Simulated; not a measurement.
Values are calculated unless marked as measured or tabulated.
Dispersion coefficients C6 (hartree bohr^6) between ground-configuration atoms and ions, from the Casimir-Polder integral (3/pi) of alpha_A(iw) alpha_B(iw). Level of theory: scalar-relativistic Kohn-Sham, LB94 model potential, spin-polarised, spherical densities, finite nucleus; open shells are filled with parallel spins first (spin-orbit coupling, left out, can overturn this in heavy ions); Fermi nuclear charge, rms radius of each element as measured or else 0.836 A^(1/3) + 0.57 fm (a radial shooting solver on a logarithmic mesh with Libxc functionals). Response by self-consistent Sternheimer equations with the Hartree and adiabatic LDA kernel, the relativistic mass of each level held fixed and spin-orbit coupling left out. For heavy and open-shell atoms this level of theory can miss by tens of per cent.

C6,Co,Cd3+,No,F,Th,Mg2+,Fe+,Bk
Co,294.4,,,,,,,
Cd3+,52.49,16.94,,,,,,
No,501.9,89.69,859.6,,,,,
F,44.05,12.23,74.65,9.256,,,,
Th,767.1,128.8,1315,109.3,2023,,,
Mg2+,7.929,3.053,13.76,2.073,19.20,0.6003,,
Fe+,162.5,32.05,276.7,26.15,419.3,5.018,90.96,
Bk,595.2,102.7,1021,86.15,1568,15.58,326.3,1217

Static polarisabilities (bohr^3): Co ([Ar] 3d7 4s2) 39.65, Cd3+ ([Kr] 4d9) 3.753, No ([Rn] 5f14 7s2) 72.83, F ([He] 2s2 2p5) 3.543, Th ([Rn] 6d2 7s2) 119.6, Mg2+ ([Ne]) 0.4977, Fe+ ([Ar] 3d6 4s1) 20.01, Bk ([Rn] 5f9 7s2) 91.98. The combination rule 2 Ca Cb / ((alpha_b/alpha_a) Ca + (alpha_a/alpha_b) Cb) gives 162.9 for Fe+-Co, against 162.5 from the integral.

Time and hardware: 8 timed runs behind this took 0.51 to 5.8 s of wall time each (median 3 s), on one thread (processor not recorded).
